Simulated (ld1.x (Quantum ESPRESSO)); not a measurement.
polonium (Po): ultrasoft pseudisation with PBEsol, scalar-relativistic reference atom.

```json
{"Element": "Po (Z = 84)", "Generator": "ld1.x (Quantum ESPRESSO) 7.5", "Type": "ultrasoft", "Functional": "PBEsol", "Relativity": "scalar-relativistic", "Frozen core": "[Xe] 4f14 5d10", "Valence charge": "6", "Reference configuration": "6s2 6p3 (charge +1)", "Partial waves": "6s (bound): rcut 1.10, rcutus 1.35 bohr; 6s channel at 0.25 Ry: rcut 1.10, rcutus 1.35 bohr; 6p (bound): rcut 1.80, rcutus 2.20 bohr; 6p channel at 2.55 Ry: rcut 1.80, rcutus 2.20 bohr", "Local potential": "all-electron potential smoothed inside 1.20 bohr (lloc = -1)", "Core correction": "a·sin(br)/r model core inside 0.90 bohr", "Augmentation charge": "PSQ, radius 1.05 bohr"}
```

All-electron outer shells of the reference configuration (PBEsol, scalar-relativistic, ld1.x):

| shell | level (eV) | outermost node (bohr) | outermost maximum (bohr) |
| --- | --- | --- | --- |
| 6s | -25.06 | 0.96 | 1.77 |
| 6p | -13.02 | 1.10 | 2.24 |

(1) Does this generation succeed?

Answers

(1) No. ld1.x (Quantum ESPRESSO) 7.5 stopped with "chargeps: negative rho": the pseudo-density turned negative during the self-consistent test, most likely because a state had been found with a wrong node count and its wave set to zero before. Before that it printed "Warning: n=1, l=0 expected 0 nodes, found 1".

Timing: the run behind this lasted 0.62 s of wall time on one thread (processor not recorded).
